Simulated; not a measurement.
Reactions of `BC(=C)[O][GeH3]`.

Isolated molecules relaxed with PBE0-D4/def2-TZVP; ΔE leaves out vibrations. CCSD(T)/CBS is the MP2 limit (def2-TZVPP, def2-QZVPP) plus CCSD(T) − MP2 in def2-TZVPP, frozen cores. This one scheme is used for every species, atoms too. DFT in def2-TZVPP. No spin–orbit coupling; open shells (•) take unrestricted orbitals. Spin–orbit coupling would lower the free atoms: a little for B, C, O; clearly for Ge. For As, Ge outer-core shells are correlated without core-valence functions, so the limit isn't a true one: a few kJ/mol of doubt a bond, and 10 to 20 or more in all where bonds break to atoms. Scalar relativity is left out up to krypton. Each species was taken in one conformer, which may not be the lowest.

```tsv
reaction	B2PLYP (eV)	HF/CBS(def2) (eV)	r2SCAN-D4 (eV)
`BC(=C)[O][GeH3]` → B• + 2 C• + Ge• + 7 H• + O•	44.31	32.98	44.96
`BC(=C)[O][GeH3]` + H₂O → `BC(=C)O` + `[OH][GeH3]`	-0.05	-0.11	-0.05
`BC(=C)[O][GeH3]` + `O[AsH2]` → `O[AsH][GeH3]` + `BC(=C)O`	-0.15	-0.02	-0.21
`BC(=C)[O][GeH3]` → `BC(=C)O` + `[GeH2]`	1.87	1.72	2.05
`BC(=C)[O][GeH3]` + `[OH][GeH3]` → `[OH][GeH2][GeH3]` + `BC(=C)O`	-0.09	0.05	-0.16
`BC(=C)[O][GeH3]` + `C1N[SiH2]1` → `BC(=C)N1C[SiH2]1` + `[OH][GeH3]`	-0.29	-0.27	-0.28
`BC(=C)[O][GeH3]` + NH₃ → `C=C(N)[O][GeH3]` + BH₃	0.58	0.40	0.57
`BC(=C)[O][GeH3]` + `[F][GeH]([F])[F]` → `[F][Ge]([F])([F])[GeH3]` + `BC(=C)O`	-0.22	-0.06	-0.28
`BC(=C)[O][GeH3]` + `OC(F)(F)F` → `FC(F)(F)[O][GeH3]` + `BC(=C)O`	-0.18	-0.22	-0.18
`BC(=C)[O][GeH3]` + `O[SiH](O)O` → `O[SiH](O)[O][GeH3]` + `BC(=C)O`	-0.20	-0.30	-0.20
```

(1) Give the CCSD(T)/CBS values in the same order. (Estimate.)

Largest T1 diagnostic: 0.014, for B•.

## Answers

(1) The program gave: 44.67, 0.03, -0.15, 1.94, -0.11, -0.29, 0.63, -0.22, -0.15, -0.19 eV.

Wall times of runs on species here (3 to 14 atoms): PBE0-D4/def2-TZVPP single point (19 runs), 0.2 to 15 s each; PBE0-D4/def2-TZVP vibrational analysis (15 runs), 0.8 s to 6.5 min each. They ran on 2 to 4 threads of various AMD EPYC, Arm Neoverse and Intel Xeon processors (where recorded). Some hosts were shared, so the times are rough. The program was a development build.
